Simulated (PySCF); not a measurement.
PySCF input for (E)-1-bromo-1-fluoroprop-1-ene (C₃H₄BrF), SMILES F/C(=C\C)Br, PBE/def2-TZVP. Geometry: B3LYP-D3(BJ)/def2-SVP.

```python
import numpy as np
from pyscf import gto, scf, dft, lo
from pyscf.data import radii
from pyscf.prop.polarizability import rks as pol

mol = gto.M(
    atom='''
    C     0.39135516    2.93015010    0.00000000
    C     0.71004836    1.46532559    0.00000000
    C    -0.21372667    0.50459627    0.00000000
    F    -1.52222683    0.75434052   -0.00000000
    Br    0.16180068   -1.35136608   -0.00000000
    H     0.82406516    3.42506517    0.88603219
    H    -0.69250379    3.10812574    0.00000000
    H     0.82406516    3.42506517   -0.88603219
    H     1.75533020    1.15006013    0.00000000
    ''',
    basis='def2-TZVP',
    charge=0,
    spin=0,
    symmetry=True,
    max_memory=1600,
    verbose=4,
)
mf = dft.RKS(mol, xc='pbe').density_fit(auxbasis='def2-universal-jkfit')
mf.grids.level = 3
mf.conv_tol = 1e-10
mf.max_cycle = 100
mf.kernel()
mf.analyze()

# [left out here: the lines that compute and print the populations, bond orders and multipoles]
```

It prints:

```
PySCF version 2.14.0

[INPUT] verbose = 4
[INPUT] num. atoms = 9
[INPUT] num. electrons = 66
[INPUT] charge = 0
[INPUT] spin (= nelec alpha-beta = 2S) = 0
[INPUT] symmetry True subgroup None
[INPUT] Mole.unit = angstrom
[INPUT] Symbol           X                Y                Z      unit          X                Y                Z       unit  Magmom
[INPUT]  1 C      0.391355160000   2.930150100000   0.000000000000 AA    0.739554069835   5.537181192867   0.000000000000 Bohr   0.0
[INPUT]  2 C      0.710048360000   1.465325590000   0.000000000000 AA    1.341796935597   2.769064048417   0.000000000000 Bohr   0.0
[INPUT]  3 C     -0.213726670000   0.504596270000   0.000000000000 AA   -0.403884871815   0.953548753777   0.000000000000 Bohr   0.0
[INPUT]  4 F     -1.522226830000   0.754340520000   0.000000000000 AA   -2.876591808165   1.425496987462   0.000000000000 Bohr   0.0
[INPUT]  5 Br     0.161800680000  -1.351366080000   0.000000000000 AA    0.305758971968  -2.553711785227   0.000000000000 Bohr   0.0
[INPUT]  6 H      0.824065160000   3.425065170000   0.886032190000 AA    1.557257461196   6.472435130087   1.674358176649 Bohr   0.0
[INPUT]  7 H     -0.692503790000   3.108125740000   0.000000000000 AA   -1.308642503323   5.873506409311   0.000000000000 Bohr   0.0
[INPUT]  8 H      0.824065160000   3.425065170000  -0.886032190000 AA    1.557257461196   6.472435130087  -1.674358176649 Bohr   0.0
[INPUT]  9 H      1.755330200000   1.150060130000   0.000000000000 AA    3.317093336178   2.173298672482   0.000000000000 Bohr   0.0

nuclear repulsion = 310.670995287689
point group symmetry = Cs
symmetry origin: [ 4.58115424e-09 -4.29483184e-09  0.00000000e+00]
symmetry axis x: [ 1.00000000e+00  1.62816072e-09 -9.78298636e-20]
symmetry axis y: [ 1.62816072e-09 -1.00000000e+00 -1.39439374e-18]
symmetry axis z: [-4.61846574e-19 -1.39439374e-18  1.00000000e+00]
num. orbitals of irrep A' = 132
num. orbitals of irrep A" = 64
number of shells = 76
number of NR pGTOs = 319
[...]
MO #151 (A" #51), energy= 3.29058270744143 occ= 0
MO #152 (A' #101), energy= 3.33553042361942 occ= 0
MO #153 (A' #102), energy= 3.35380078173941 occ= 0
MO #154 (A' #103), energy= 3.44432636212759 occ= 0
MO #155 (A" #52), energy= 3.45271203813219 occ= 0
MO #156 (A' #104), energy= 3.49529911726131 occ= 0
MO #157 (A' #105), energy= 3.56656978330138 occ= 0
MO #158 (A" #53), energy= 3.60039674369503 occ= 0
MO #159 (A' #106), energy= 3.68100564203612 occ= 0
MO #160 (A" #54), energy= 3.68697554244152 occ= 0
MO #161 (A' #107), energy= 3.75801942932008 occ= 0
MO #162 (A' #108), energy= 3.87102495626389 occ= 0
MO #163 (A" #55), energy= 3.87790051745936 occ= 0
MO #164 (A' #109), energy= 3.88873604938702 occ= 0
MO #165 (A' #110), energy= 3.92580040690085 occ= 0
MO #166 (A" #56), energy= 3.94722695146128 occ= 0
MO #167 (A" #57), energy= 4.04865383342053 occ= 0
MO #168 (A' #111), energy= 4.0989629515405 occ= 0
MO #169 (A' #112), energy= 4.1291249977172 occ= 0
MO #170 (A" #58), energy= 4.24370201923841 occ= 0
MO #171 (A' #113), energy= 4.25399468158664 occ= 0
MO #172 (A' #114), energy= 4.33899067102615 occ= 0
MO #173 (A" #59), energy= 4.34790014115295 occ= 0
MO #174 (A' #115), energy= 4.42966647815333 occ= 0
MO #175 (A' #116), energy= 4.50824614237459 occ= 0
MO #176 (A' #117), energy= 4.62593216472061 occ= 0
MO #177 (A' #118), energy= 4.66959242197874 occ= 0
MO #178 (A' #119), energy= 4.79870251368266 occ= 0
MO #179 (A' #120), energy= 5.17553434789589 occ= 0
MO #180 (A" #60), energy= 6.70522497903236 occ= 0
MO #181 (A' #121), energy= 6.70697612382041 occ= 0
MO #182 (A" #61), energy= 6.81489944308268 occ= 0
MO #183 (A' #122), energy= 6.84580877262377 occ= 0
MO #184 (A" #62), energy= 7.07287087303058 occ= 0
MO #185 (A' #123), energy= 7.19780559331414 occ= 0
MO #186 (A' #124), energy= 7.27540220403636 occ= 0
MO #187 (A' #125), energy= 7.50216194612154 occ= 0
MO #188 (A" #63), energy= 8.15453629375312 occ= 0
MO #189 (A' #126), energy= 8.25833108081363 occ= 0
MO #190 (A" #64), energy= 8.5819132148904 occ= 0
MO #191 (A' #127), energy= 8.71749443399504 occ= 0
MO #192 (A' #128), energy= 8.80649870247758 occ= 0
MO #193 (A' #129), energy= 21.8920675816768 occ= 0
MO #194 (A' #130), energy= 22.018419772898 occ= 0
MO #195 (A' #131), energy= 22.529888208973 occ= 0
MO #196 (A' #132), energy= 56.7091482282934 occ= 0
 ** Mulliken pop on meta-lowdin orthogonal AOs  **
 ** Mulliken pop  **
pop of  0 C 1s            1.99985
pop of  0 C 2s            1.02578
pop of  0 C 3s            0.00256
pop of  0 C 4s            0.00099
pop of  0 C 5s            0.00003
pop of  0 C 2px           1.14240
pop of  0 C 2py           1.02479
pop of  0 C 2pz           1.13208
pop of  0 C 3px           0.00256
pop of  0 C 3py           0.00338
pop of  0 C 3pz           0.00194
pop of  0 C 4px           0.00027
pop of  0 C 4py           0.00065
pop of  0 C 4pz           0.00014
pop of  0 C 3dxy          0.00039
pop of  0 C 3dyz          0.00090
pop of  0 C 3dz^2         0.00095
pop of  0 C 3dxz          0.00075
pop of  0 C 3dx2-y2       0.00120
pop of  0 C 4dxy          0.00037
pop of  0 C 4dyz          0.00012
pop of  0 C 4dz^2         0.00010
pop of  0 C 4dxz          0.00007
pop of  0 C 4dx2-y2       0.00016
pop of  0 C 4f-3          0.00029
pop of  0 C 4f-2          0.00007
pop of  0 C 4f-1          0.00064
pop of  0 C 4f+0          0.00002
pop of  0 C 4f+1          0.00064
pop of  0 C 4f+2          0.00001
pop of  0 C 4f+3          0.00047
pop of  1 C 1s            1.99985
pop of  1 C 2s            0.98929
pop of  1 C 3s            0.00385
pop of  1 C 4s            0.00056
pop of  1 C 5s            0.00009
pop of  1 C 2px           1.09104
pop of  1 C 2py           1.00866
pop of  1 C 2pz           1.05304
pop of  1 C 3px           0.00485
pop of  1 C 3py           0.00442
pop of  1 C 3pz           0.00439
pop of  1 C 4px           0.00090
pop of  1 C 4py           0.00096
pop of  1 C 4pz           0.00019
pop of  1 C 3dxy          0.00184
pop of  1 C 3dyz          0.00093
pop of  1 C 3dz^2         0.00201
pop of  1 C 3dxz          0.00023
pop of  1 C 3dx2-y2       0.00084
pop of  1 C 4dxy          0.00026
pop of  1 C 4dyz          0.00014
pop of  1 C 4dz^2         0.00011
pop of  1 C 4dxz          0.00015
pop of  1 C 4dx2-y2       0.00057
pop of  1 C 4f-3          0.00057
pop of  1 C 4f-2          0.00004
pop of  1 C 4f-1          0.00046
pop of  1 C 4f+0          0.00034
pop of  1 C 4f+1          0.00054
pop of  1 C 4f+2          0.00005
pop of  1 C 4f+3          0.00060
pop of  2 C 1s            1.99986
pop of  2 C 2s            0.96615
pop of  2 C 3s            0.00663
pop of  2 C 4s            0.00114
pop of  2 C 5s            0.00016
pop of  2 C 2px           0.75108
pop of  2 C 2py           0.92473
pop of  2 C 2pz           1.10119
pop of  2 C 3px           0.01090
pop of  2 C 3py           0.00614
pop of  2 C 3pz           0.00086
pop of  2 C 4px           0.00085
pop of  2 C 4py           0.00158
pop of  2 C 4pz           0.00016
pop of  2 C 3dxy          0.00438
pop of  2 C 3dyz          0.00197
pop of  2 C 3dz^2         0.00217
pop of  2 C 3dxz          0.00434
pop of  2 C 3dx2-y2       0.00272
pop of  2 C 4dxy          0.00019
pop of  2 C 4dyz          0.00021
pop of  2 C 4dz^2         0.00014
pop of  2 C 4dxz          0.00009
pop of  2 C 4dx2-y2       0.00082
pop of  2 C 4f-3          0.00087
pop of  2 C 4f-2          0.00001
pop of  2 C 4f-1          0.00076
pop of  2 C 4f+0          0.00064
pop of  2 C 4f+1          0.00065
pop of  2 C 4f+2          0.00013
pop of  2 C 4f+3          0.00062
pop of  3 F 1s            1.99995
pop of  3 F 2s            1.82877
pop of  3 F 3s            0.00438
pop of  3 F 4s            0.00055
pop of  3 F 5s            0.00002
pop of  3 F 2px           1.54620
pop of  3 F 2py           1.91647
pop of  3 F 2pz           1.90531
pop of  3 F 3px           0.00157
pop of  3 F 3py           0.00347
pop of  3 F 3pz           0.00202
pop of  3 F 4px           0.00013
pop of  3 F 4py           0.00009
pop of  3 F 4pz           0.00011
pop of  3 F 3dxy          0.00158
pop of  3 F 3dyz          0.00008
pop of  3 F 3dz^2         0.00116
pop of  3 F 3dxz          0.00145
pop of  3 F 3dx2-y2       0.00301
pop of  3 F 4dxy          0.00016
pop of  3 F 4dyz          0.00002
pop of  3 F 4dz^2         0.00015
pop of  3 F 4dxz          0.00011
pop of  3 F 4dx2-y2       0.00034
pop of  3 F 4f-3          0.00008
pop of  3 F 4f-2          0.00001
pop of  3 F 4f-1          0.00001
pop of  3 F 4f+0          0.00003
pop of  3 F 4f+1          0.00008
pop of  3 F 4f+2          0.00004
pop of  3 F 4f+3          0.00012
pop of  4 Br 1s           1.99997
pop of  4 Br 2s           1.99923
pop of  4 Br 3s           1.99771
pop of  4 Br 4s           1.91871
pop of  4 Br 5s           0.00315
pop of  4 Br 6s           0.00184
pop of  4 Br 2px          1.99998
pop of  4 Br 2py          1.99998
pop of  4 Br 2pz          1.99998
pop of  4 Br 3px          1.99975
pop of  4 Br 3py          1.99959
pop of  4 Br 3pz          1.99975
pop of  4 Br 4px          1.93026
pop of  4 Br 4py          1.19955
pop of  4 Br 4pz          1.93545
pop of  4 Br 5px          0.00228
pop of  4 Br 5py          0.00482
pop of  4 Br 5pz          0.00128
pop of  4 Br 6px          0.00019
pop of  4 Br 6py          0.00048
pop of  4 Br 6pz          0.00017
pop of  4 Br 3dxy         1.99986
pop of  4 Br 3dyz         1.99987
pop of  4 Br 3dz^2        1.99988
pop of  4 Br 3dxz         1.99989
pop of  4 Br 3dx2-y2      1.99986
pop of  4 Br 4dxy         0.00200
pop of  4 Br 4dyz         0.00446
pop of  4 Br 4dz^2        0.00143
pop of  4 Br 4dxz         0.00029
pop of  4 Br 4dx2-y2      0.00411
pop of  4 Br 5dxy         0.00071
pop of  4 Br 5dyz         0.00009
pop of  4 Br 5dz^2        0.00005
pop of  4 Br 5dxz         0.00013
pop of  4 Br 5dx2-y2      0.00020
pop of  4 Br 6dxy         0.00004
pop of  4 Br 6dyz         0.00001
pop of  4 Br 6dz^2        0.00002
pop of  4 Br 6dxz         0.00001
pop of  4 Br 6dx2-y2      0.00004
pop of  4 Br 4f-3         0.00048
pop of  4 Br 4f-2         0.00006
pop of  4 Br 4f-1         0.00028
pop of  4 Br 4f+0         0.00015
pop of  4 Br 4f+1         0.00003
pop of  4 Br 4f+2         0.00023
pop of  4 Br 4f+3         0.00041
pop of  5 H 1s            0.86172
pop of  5 H 2s            0.00390
pop of  5 H 3s            0.00248
pop of  5 H 2px           0.00014
pop of  5 H 2py           0.00021
pop of  5 H 2pz           0.00039
pop of  6 H 1s            0.86085
pop of  6 H 2s            0.00443
pop of  6 H 3s            0.00259
pop of  6 H 2px           0.00057
pop of  6 H 2py           0.00011
pop of  6 H 2pz           0.00005
pop of  7 H 1s            0.86172
pop of  7 H 2s            0.00390
pop of  7 H 3s            0.00248
pop of  7 H 2px           0.00014
pop of  7 H 2py           0.00021
pop of  7 H 2pz           0.00039
pop of  8 H 1s            0.85014
pop of  8 H 2s            0.00492
pop of  8 H 3s            0.00282
pop of  8 H 2px           0.00065
pop of  8 H 2py           0.00018
pop of  8 H 2pz           0.00032
 [note: PySCF takes these on meta-Lowdin orbitals]
 ** Mulliken atomic charges  **
charge of    0C =     -0.34456
charge of    1C =     -0.17178
charge of    2C =      0.20785
charge of    3F =     -0.21748
charge of    4Br =     -0.00872
charge of    5H =      0.13116
charge of    6H =      0.13140
charge of    7H =      0.13116
charge of    8H =      0.14097
Dipole moment(X, Y, Z, Debye):  0.98906,  1.32167, -0.00000
Mulliken charges [-0.3278 -0.185   0.1628 -0.131  -0.0483  0.1303  0.1355  0.1303  0.1334] spin [0. 0. 0. 0. 0. 0. 0. 0. 0.]
lowdin charges [-0.2966 -0.2354 -0.5922  0.2248  0.3442  0.1347  0.1327  0.1347  0.1532] spin [0. 0. 0. 0. 0. 0. 0. 0. 0.]
meta_lowdin charges [-0.3446 -0.1718  0.2078 -0.2175 -0.0087  0.1312  0.1314  0.1312  0.141 ] spin [0. 0. 0. 0. 0. 0. 0. 0. 0.]
IAO charges [-0.4314 -0.2076  0.1807 -0.2276  0.0328  0.1602  0.1609  0.1602  0.1718] spin [0. 0. 0. 0. 0. 0. 0. 0. 0.]
bond order C1-C2: Mayer 0.993, Wiberg (Lowdin) 1.308
bond order C1-C3: Mayer 0.029, Wiberg (Lowdin) 0.233
bond order C2-C3: Mayer 1.819, Wiberg (Lowdin) 2.016
bond order C2-F4: Mayer 0.012, Wiberg (Lowdin) 0.181
bond order C3-F4: Mayer 1.118, Wiberg (Lowdin) 1.783
bond order C2-Br5: Mayer 0.052, Wiberg (Lowdin) 0.234
bond order C3-Br5: Mayer 1.132, Wiberg (Lowdin) 1.640
bond order F4-Br5: Mayer 0.031, Wiberg (Lowdin) 0.116
bond order C1-H6: Mayer 0.952, Wiberg (Lowdin) 0.888
bond order C1-H7: Mayer 0.964, Wiberg (Lowdin) 0.894
bond order C1-H8: Mayer 0.952, Wiberg (Lowdin) 0.888
bond order C2-H9: Mayer 0.930, Wiberg (Lowdin) 0.817
bond order C3-H9: Mayer 0.017, Wiberg (Lowdin) 0.127
dipole / D [0.9891 1.3217 0.    ] traceless quadrupole (Buckingham) / D A [[-1.7463  1.6396 -0.    ]
 [ 1.6396  4.8111 -0.    ]
 [-0.     -0.     -3.0648]]
ESP charges [-0.2542  0.0136 -0.0709 -0.0342 -0.0317  0.092   0.1056  0.092   0.0877]
Isotropic polarizability 59.7109214278
Polarizability anisotropy 40.8747981655
 [note: both in bohr³; PySCF forms this anisotropy from the diagonal elements alone, leaving out the xy element of 4.91, so the full anisotropy is slightly larger]
```

Self-consistency was reached.

Cost: about 120 core-seconds (a rough figure).
